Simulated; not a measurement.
Question: These are the eigenvalues of the occupied orbitals of an atom or ion with whole-number occupations (eV). Method: Dirac Kohn-Sham, BLYP, spin-unpolarised, spherical densities, finite nucleus; Fermi nuclear charge, rms radius of each element as measured or else 0.836 A^(1/3) + 0.57 fm; computed with a radial shooting solver on a logarithmic mesh with Libxc functionals.

orbital  eigenvalue
1s1/2     -152259.4
2s1/2     -36919.92
2p1/2     -36225.48
2p3/2     -30188.19

Which element is it, and in what charge state? The configuration may be excited. Open shells, if any, fill j = l - 1/2 first.

Answer: Z = 100, fermium, charge +90: Fm90+ in [Ne]. The list shows which subshells hold electrons but not how many an open one holds; the 1s level, -5595.4 hartree, gives Z - s = 105.8 by -(Z - s)^2/2, which with screening and relativity narrows Z to a few neighbours, and the depths of the outer levels then fix element, charge and occupations together.

Run time: the run behind this needed 0.03 s of wall time on one thread (processor not recorded).
